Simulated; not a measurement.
Gas-phase electronic energies from the program, PBE0-D4/def2-TZVP geometries. CBS: MP2 limit from def2 TZ/QZ plus the TZ coupled-cluster correction, frozen cores. Functionals use def2-TZVPP. B3LYP here is the variant with VWN-RPA as its local correlation; programs differ in this. Elements past krypton have def2 core potentials. For Sn outer-core shells are correlated without core-valence functions, which leaves a few kJ/mol of doubt a bond. One conformer a species, not always the lowest.

Consider the redistribution: `[SiH3][O][SnH3]` + `[CH3][Al]([CH3])[CH2]F` → `[CH3][Al]([CH3])[SnH3]` + `FCO[SiH3]`.

| level | ΔE (eV) |
| --- | --- |
| PBE0-D4 | -0.01 |
| B3LYP-D4 | 0.14 |
| ωB97X-V | 0.14 |
| HF/CBS(def2) | 0.19 |

What does CCSD(T)/CBS give? (Best estimate.)

Computed: +0.17 eV. The listed levels differ from it by -0.18, -0.03, -0.03, 0.02 eV.

Largest T1 diagnostic among the species: 0.013.

CCSD(T)/CBS has its own doubt, a few kJ/mol and more with outer-core shells, so smaller differences from it don't rank the levels.

Wall times of runs on species here (9 to 13 atoms): PBE0-D4/def2-TZVPP single point (4 runs), 2.6 to 3.5 s each; CCSD(T)/def2-TZVPP single point (4 runs), 68 s to 4.9 min each. They ran on 2 to 4 threads of Arm Neoverse V1 or Arm Neoverse V2 (where recorded). Some hosts were shared with other jobs. The program was a development build.
